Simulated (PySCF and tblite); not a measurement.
The numbers below are computed, except where a source is named.
4 constitutional isomers of C₁₀H₁₂O:

| isomer | SMILES |
| --- | --- |
| A | [CH3:1][c:2]1[cH:3][c:4]([CH3:5])[c:6]([CH:7]=[O:8])[cH:9][c:10]1[CH3:11] |
| B | [CH3:1][C:2](=[O:3])[c:4]1[cH:5][cH:6][c:7]([CH3:8])[cH:9][c:10]1[CH3:11] |
| C | [CH3:1][C:2](=[O:3])[c:4]1[c:5]([CH3:6])[cH:7][cH:8][cH:9][c:10]1[CH3:11] |
| D | [CH3:1][c:2]1[cH:3][c:4]([CH3:5])[c:6]([CH:7]=[O:8])[c:9]([CH3:10])[cH:11]1 |

Each isomer is a Boltzmann average at 298.15 K over at most 3 conformers: GFN2-xTB geometries, energies PBE0/pcSseg-1 (IEF-PCM, chloroform) (D3(BJ) added where defined), GIAO shieldings PBE0/pcSseg-1 (IEF-PCM, chloroform), GFN2-xTB thermal terms. Programs: PySCF with density fitting and tblite.

Q: What shifts does each isomer give (ppm)?

A: 
A: ¹H (against TMS): 10.42 (H7, 1H), 7.98 (H9, 1H), 7.52 (H3, 1H), 2.85 (H5, 3H), 2.48 (H1, 3H), 2.46 (H11, 3H). ¹³C (against TMS): 200.1 (C7), 152.8 (C2), 148.0 (C4), 141.5 (C10), 141.0 (C9), 138.4 (C3), 135.8 (C6), 23.8 (C5), 23.6 (C1), 22.5 (C11).

B: ¹H (against TMS): 8.12 (H5, 1H), 7.55 (H9, 1H), 7.54 (H6, 1H), 2.76 (H11, 3H), 2.73 (H1, 3H), 2.59 (H8, 3H). ¹³C (against TMS): 209.0 (C2), 151.4 (C7), 148.9 (C10), 138.2 (C5), 138.0 (C9), 137.4 (C4), 132.2 (C6), 33.0 (C1), 26.7 (C11), 24.4 (C8).

C: ¹H (against TMS): 7.63 (H8, 1H), 7.47 (H7/H9, 2H), 2.54 (H1, 3H), 2.45 (H6/H11, 6H). ¹³C (against TMS): 223.7 (C2), 150.0 (C4), 139.1 (C5/C10), 135.1 (C8), 132.9 (C7/C9), 36.9 (C1), 21.0 (C6/C11).

D: ¹H (against TMS): 10.92 (H7, 1H), 7.39 (H3/H11, 2H), 2.86 (H5/H10, 6H), 2.55 (H1, 3H). ¹³C (against TMS): 200.0 (C7), 154.1 (C2), 151.9 (C4/C9), 136.1 (C3/C11), 131.4 (C6), 25.0 (C5/C10), 24.6 (C1).

Shifts are unscaled: against experiment ¹³C can be off by 15 ppm or more and ¹H by 0.8 ppm. At least one structure keeps an imaginary mode at the tight-binding level. The search found a single conformer for at least one isomer; other rotamers may be missing.

The calculation behind this (23 atoms in its input) needed 8.7 min of wall time on one thread of Arm Neoverse V2, with a peak memory of 1.5 GiB. The host was shared, so the time is rough.
